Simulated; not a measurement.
# Nudged elastic band run: C2H7BFOSb

input.yaml

```yaml
crystal:
  periodic: [false, false, false]
  atoms:
    - { symbol: F, position_ang: [-0.550162, -1.871854, -1.365577] }
    - { symbol: C, position_ang: [0.657165, -1.623393, -0.746755] }
    - { symbol: C, position_ang: [0.418447, -1.216774, 0.688265] }
    - { symbol: B, position_ang: [-0.384398, 0.134165, 0.869622] }
    - { symbol: O, position_ang: [-0.341369, 1.054272, -0.110929] }
    - { symbol: Sb, position_ang: [-1.332733, 2.821837, 0.015647] }
    - { symbol: H, position_ang: [1.166687, -0.817958, -1.301883] }
    - { symbol: H, position_ang: [1.266306, -2.541298, -0.821015] }
    - { symbol: H, position_ang: [1.39266, -1.068145, 1.194707] }
    - { symbol: H, position_ang: [-0.071831, -2.035957, 1.241286] }
    - { symbol: H, position_ang: [-0.993048, 0.361341, 1.908013] }
    - { symbol: H, position_ang: [0.113544, 3.748966, 0.134284] }
    - { symbol: H, position_ang: [-1.320869, 3.019998, -1.690866] }
basis:
  gaussian: { orbitals: def2-SVP }
hamiltonian:
  xc: pbe0
neb:
  order_check: false
  images: 7
  f_tol: 0.05
  max_iterations: 29
  final_atoms:
    - { symbol: F, position_ang: [-0.24807344, -2.03517758, -1.50089444] }
    - { symbol: C, position_ang: [0.65967633, -2.09814566, -0.46224383] }
    - { symbol: C, position_ang: [0.32511511, -1.04804386, 0.57144015] }
    - { symbol: B, position_ang: [0.25469959, 0.40300991, -0.05061914] }
    - { symbol: O, position_ang: [-0.71581034, 1.24898625, 0.33625842] }
    - { symbol: Sb, position_ang: [-0.86622865, 3.13183372, -0.41135884] }
    - { symbol: H, position_ang: [1.66723275, -1.93125226, -0.88277564] }
    - { symbol: H, position_ang: [0.6256391, -3.12074438, -0.04783342] }
    - { symbol: H, position_ang: [1.12470603, -1.04053755, 1.33694908] }
    - { symbol: H, position_ang: [-0.61299993, -1.29418157, 1.09482727] }
    - { symbol: H, position_ang: [1.10224379, 0.75491827, -0.86280188] }
    - { symbol: H, position_ang: [-2.57705196, 3.13366873, -0.24729117] }
    - { symbol: H, position_ang: [-0.71874938, 3.86086599, 1.14114244] }
  initial_path:
    images:
      - { positions_ang: [[-0.550162, -1.871854, -1.365577], [0.657165, -1.623393, -0.746755], [0.418447, -1.216774, 0.688265], [-0.384398, 0.134165, 0.869622], [-0.341369, 1.054272, -0.110929], [-1.332733, 2.821837, 0.015647], [1.166687, -0.817958, -1.301883], [1.266306, -2.541298, -0.821015], [1.39266, -1.068145, 1.194707], [-0.071831, -2.035957, 1.241286], [-0.993048, 0.361341, 1.908013], [0.113544, 3.748966, 0.134284], [-1.320869, 3.019998, -1.690866]] }
      - { positions_ang: [[-0.47602402, -2.1293707, -0.98939537], [0.65462643, -1.71534897, -0.65253141], [0.43093125, -1.07038557, 0.5885517], [-0.4959678, 0.1142337, 0.63891691], [-0.48326596, 1.11858323, -0.28868921], [-1.26026921, 2.80278152, 0.17169808], [1.01920065, -1.0863776, -1.34475774], [1.37365209, -2.50321175, -0.65676321], [1.37452386, -0.78004899, 0.89023305], [0.09475122, -1.70916207, 1.28581126], [-1.22726502, 0.14206426, 1.47560432], [0.26501681, 3.50438745, 0.31140703], [-1.24951131, 3.27705546, -1.41528642]] }
      - { positions_ang: [[-0.40188604, -2.3868874, -0.61321375], [0.65208786, -1.80730494, -0.55830782], [0.44341551, -0.92399713, 0.4888384], [-0.60753759, 0.09430241, 0.40821183], [-0.62516292, 1.18289447, -0.46644941], [-1.18780543, 2.78372604, 0.32774916], [0.8717143, -1.3547972, -1.38763248], [1.48099819, -2.46512549, -0.49251141], [1.35638771, -0.49195298, 0.5857591], [0.26133344, -1.38236713, 1.33033652], [-1.46148204, -0.07721247, 1.04319564], [0.41648962, 3.2598089, 0.48853007], [-1.17815362, 3.53411292, -1.13970684]] }
      - { positions_ang: [[-0.32774806, -2.6444041, -0.23703212], [0.64954929, -1.89926091, -0.46408423], [0.45589976, -0.7776087, 0.3891251], [-0.71910739, 0.07437111, 0.17750674], [-0.76705988, 1.2472057, -0.64420962], [-1.11534164, 2.76467056, 0.48380024], [0.72422795, -1.62321679, -1.43050722], [1.58834428, -2.42703924, -0.32825962], [1.33825157, -0.20385697, 0.28128515], [0.42791567, -1.0555722, 1.37486178], [-1.69569905, -0.29648921, 0.61078695], [0.56796244, 3.01523035, 0.6656531], [-1.10679592, 3.79117038, -0.86412726]] }
      - { positions_ang: [[-0.25361008, -2.9019208, 0.1391495], [0.64701072, -1.99121688, -0.36986064], [0.46838401, -0.63122026, 0.2894118], [-0.83067718, 0.05443982, -0.05319834], [-0.90895684, 1.31151693, -0.82196982], [-1.04287786, 2.74561508, 0.63985131], [0.5767416, -1.89163639, -1.47338196], [1.69569038, -2.38895298, -0.16400782], [1.32011542, 0.08423904, -0.0231888], [0.59449789, -0.72877726, 1.41938704], [-1.92991607, -0.51576594, 0.17837827], [0.71943525, 2.7706518, 0.84277613], [-1.03543823, 4.04822784, -0.58854768]] }
      - { positions_ang: [[-0.25222592, -2.685235, -0.27086148], [0.65017712, -2.01794908, -0.39295644], [0.43256679, -0.73542616, 0.35991889], [-0.55933299, 0.14158234, -0.05255354], [-0.86067022, 1.29588426, -0.53241276], [-0.99871555, 2.84216974, 0.37704878], [0.84936438, -1.90154036, -1.32573038], [1.42817756, -2.57190083, -0.13496422], [1.27126307, -0.19695511, 0.31684567], [0.29262343, -0.87012834, 1.3382471], [-1.17187611, -0.19809489, -0.08191676], [-0.10468656, 2.86140603, 0.57025931], [-0.95626602, 4.00138738, -0.15612515]] }
      - { positions_ang: [[-0.25084176, -2.46854919, -0.68087247], [0.65334353, -2.04468127, -0.41605223], [0.39674956, -0.83963206, 0.43042598], [-0.2879888, 0.22872487, -0.05190874], [-0.81238359, 1.28025159, -0.2428557], [-0.95455325, 2.9387244, 0.11424624], [1.12198717, -1.91144433, -1.1780788], [1.16066474, -2.75484868, -0.10592062], [1.22241073, -0.47814925, 0.65688014], [-0.00925102, -1.01147942, 1.25710716], [-0.41383614, 0.11957616, -0.3422118], [-0.92880836, 2.95216027, 0.29774248], [-0.87709381, 3.95454691, 0.27629738]] }
      - { positions_ang: [[-0.2494576, -2.25186339, -1.09088345], [0.65650993, -2.07141347, -0.43914803], [0.36093234, -0.94383796, 0.50093306], [-0.01664461, 0.31586739, -0.05126394], [-0.76409697, 1.26461892, 0.04670136], [-0.91039095, 3.03527906, -0.1485563], [1.39460996, -1.9213483, -1.03042722], [0.89315192, -2.93779653, -0.07687702], [1.17355838, -0.7593434, 0.99691461], [-0.31112548, -1.15283049, 1.17596721], [0.34420382, 0.43724722, -0.60250684], [-1.75293016, 3.0429145, 0.02522566], [-0.7979216, 3.90770645, 0.70871991]] }
      - { positions_ang: [[-0.24807344, -2.03517758, -1.50089444], [0.65967633, -2.09814566, -0.46224383], [0.32511511, -1.04804386, 0.57144015], [0.25469959, 0.40300991, -0.05061914], [-0.71581034, 1.24898625, 0.33625842], [-0.86622865, 3.13183372, -0.41135884], [1.66723275, -1.93125226, -0.88277564], [0.6256391, -3.12074438, -0.04783342], [1.12470603, -1.04053755, 1.33694908], [-0.61299993, -1.29418157, 1.09482727], [1.10224379, 0.75491827, -0.86280188], [-2.57705196, 3.13366873, -0.24729117], [-0.71874938, 3.86086599, 1.14114244]] }
```

Launched with:

```bash
$ dft run input.yaml --threads 2 --pin off --max-ram 3072MiB --backend cpu --events-out ev --progress --plain --runs-dir out
```

Output, in part (warnings, iteration lines):

```
NEB end point (image 0): max|allowed force component| = 9.010e-3 eV/Å (the criterion of neb.relax_end_points is 1.000e-2)
NEB end point (image 8): max|allowed force component| = 1.257e-2 eV/Å (the criterion of neb.relax_end_points is 1.000e-2)
NEB iter   1: max|band force component| = 9.639e3 eV/Å  barrier→ = 1225.8323 eV  barrier← = 1225.8466 eV  Δτ_max = 0.1989 Å  (249 SCF iters)
NEB iter   2: max|band force component| = 1.722e3 eV/Å  barrier→ = 311.4268 eV  barrier← = 311.4412 eV  Δτ_max = 0.1986 Å  (237 SCF iters)
NEB iter   3: max|band force component| = 1.232e3 eV/Å  barrier→ = 224.7072 eV  barrier← = 224.7215 eV  Δτ_max = 0.1940 Å  (252 SCF iters)
NEB iter   4: max|band force component| = 4.976e2 eV/Å  barrier→ = 132.7731 eV  barrier← = 132.7875 eV  Δτ_max = 0.1801 Å  (243 SCF iters)
NEB iter   5: max|band force component| = 2.752e2 eV/Å  barrier→ = 93.8666 eV  barrier← = 93.8810 eV  Δτ_max = 0.2000 Å  (238 SCF iters)
NEB iter   6: max|band force component| = 2.352e2 eV/Å  barrier→ = 99.0473 eV  barrier← = 99.0616 eV  Δτ_max = 0.1017 Å  (231 SCF iters)
NEB iter   7: max|band force component| = 1.890e2 eV/Å  barrier→ = 81.3111 eV  barrier← = 81.3255 eV  Δτ_max = 0.0511 Å  (223 SCF iters)
NEB iter   8: max|band force component| = 1.632e2 eV/Å  barrier→ = 71.8782 eV  barrier← = 71.8925 eV  Δτ_max = 0.0252 Å  (223 SCF iters)
NEB iter   9: max|band force component| = 1.394e2 eV/Å  barrier→ = 62.8967 eV  barrier← = 62.9110 eV  Δτ_max = 0.0505 Å  (213 SCF iters)
NEB iter  10: max|band force component| = 1.085e2 eV/Å  barrier→ = 51.0113 eV  barrier← = 51.0256 eV  Δτ_max = 0.1008 Å  (227 SCF iters)
NEB iter  11: max|band force component| = 7.220e1 eV/Å  barrier→ = 35.5711 eV  barrier← = 35.5854 eV  Δτ_max = 0.2000 Å  (219 SCF iters)
NEB iter  12: max|band force component| = 3.571e1 eV/Å  barrier→ = 16.0866 eV  barrier← = 16.1010 eV  Δτ_max = 0.2000 Å  (216 SCF iters)
NEB iter  13: max|band force component| = 1.967e1 eV/Å  barrier→ = 7.8387 eV  barrier← = 7.8530 eV  Δτ_max = 0.2000 Å  (220 SCF iters)
NEB iter  14: max|band force component| = 1.336e1 eV/Å  barrier→ = 3.2673 eV  barrier← = 3.2817 eV  Δτ_max = 0.2000 Å  (214 SCF iters)
NEB iter  15: max|band force component| = 6.090e0 eV/Å  barrier→ = 2.8715 eV  barrier← = 2.8859 eV  Δτ_max = 0.2000 Å  (217 SCF iters)
NEB iter  16: max|band force component| = 2.677e0 eV/Å  barrier→ = 2.5520 eV  barrier← = 2.5664 eV  Δτ_max = 0.2000 Å  (220 SCF iters)
NEB iter  17: max|band force component| = 4.192e0 eV/Å  barrier→ = 2.7938 eV  barrier← = 2.8082 eV  Δτ_max = 0.1015 Å  (215 SCF iters)
NEB iter  18: max|band force component| = 2.449e0 eV/Å  barrier→ = 2.5544 eV  barrier← = 2.5688 eV  Δτ_max = 0.2000 Å  (215 SCF iters)
NEB iter  19: max|band force component| = 1.328e0 eV/Å  barrier→ = 2.2925 eV  barrier← = 2.3068 eV  Δτ_max = 0.1915 Å  (214 SCF iters)
NEB iter  20: max|band force component| = 1.001e0 eV/Å  barrier→ = 2.1333 eV  barrier← = 2.1476 eV  Δτ_max = 0.2000 Å  (214 SCF iters)
NEB iter  21: max|band force component| = 9.111e-1 eV/Å  barrier→ = 1.9568 eV  barrier← = 1.9711 eV  Δτ_max = 0.2000 Å  (216 SCF iters)
NEB iter  22: max|band force component| = 1.094e0 eV/Å  barrier→ = 1.8147 eV  barrier← = 1.8290 eV  Δτ_max = 0.1998 Å  (213 SCF iters)
NEB iter  23: max|band force component| = 1.268e0 eV/Å  barrier→ = 1.7085 eV  barrier← = 1.7228 eV  Δτ_max = 0.1009 Å  (214 SCF iters)
NEB iter  24: max|band force component| = 1.423e0 eV/Å  barrier→ = 1.5321 eV  barrier← = 1.5464 eV  Δτ_max = 0.1014 Å  (212 SCF iters)
NEB iter  25: max|band force component| = 9.496e-1 eV/Å  barrier→ = 1.2475 eV  barrier← = 1.2618 eV  Δτ_max = 0.2000 Å  (215 SCF iters)
NEB iter  26: max|band force component| = 9.524e-1 eV/Å  barrier→ = 1.1647 eV  barrier← = 1.1791 eV  Δτ_max = 0.2000 Å  (199 SCF iters)
NEB iter  27: max|band force component| = 9.313e-1 eV/Å  barrier→ = 1.1542 eV  barrier← = 1.1685 eV  Δτ_max = 0.1990 Å  (213 SCF iters)
NEB iter  28: max|band force component| = 1.201e0 eV/Å  barrier→ = 0.8964 eV  barrier← = 0.9108 eV  Δτ_max = 0.1979 Å  (211 SCF iters)
NEB iter  29: max|band force component| = 1.177e0 eV/Å  barrier→ = 0.5843 eV  barrier← = 0.5987 eV  Δτ_max = 0.2000 Å  (203 SCF iters)
Error: NEB band did not converge after 29 iterations: max|band force component| = 1.18e0 eV/Å (threshold 5.0e-2); raise `neb.max_iterations` in a new run, which can start from the last band evaluated (`neb.initial_path`, with `crystal.atoms` and `neb.final_atoms` set to its first and last images), …
```

It did not converge within its limit. The band didn't meet its force threshold, so its energies are provisional: the largest band force was still 1.18 eV/Å, and over the last iterations the top moved between 0.58 and 1.15 eV. Neighbouring images lie up to 2.3 Å apart, so the band is torn or far too coarse.

Final band (atoms are numbered from 1 in the order of the input):

```json
{"image": "0", "path coordinate (Å)": "0.00", "energy (eV)": "0.00", "dihedral H10–C3–B4–O5 (°)": "-151"}
{"image": "1", "path coordinate (Å)": "2.07", "energy (eV)": "0.04", "dihedral H10–C3–B4–O5 (°)": "154"}
{"image": "2", "path coordinate (Å)": "4.13", "energy (eV)": "0.04", "dihedral H10–C3–B4–O5 (°)": "91"}
{"image": "3", "path coordinate (Å)": "6.20", "energy (eV)": "0.21", "dihedral H10–C3–B4–O5 (°)": "25"}
{"image": "4", "path coordinate (Å)": "8.54", "energy (eV)": "0.58", "dihedral H10–C3–B4–O5 (°)": "57"}
{"image": "5", "path coordinate (Å)": "10.87", "energy (eV)": "0.39", "dihedral H10–C3–B4–O5 (°)": "54"}
{"image": "6", "path coordinate (Å)": "13.12", "energy (eV)": "0.23", "dihedral H10–C3–B4–O5 (°)": "67"}
{"image": "7", "path coordinate (Å)": "15.36", "energy (eV)": "0.07", "dihedral H10–C3–B4–O5 (°)": "60"}
{"image": "8", "path coordinate (Å)": "17.60", "energy (eV)": "-0.01", "dihedral H10–C3–B4–O5 (°)": "14"}
```

The run took 27 min on 2 threads of Arm Neoverse N1, on a shared host, peak memory 0.4 GiB.
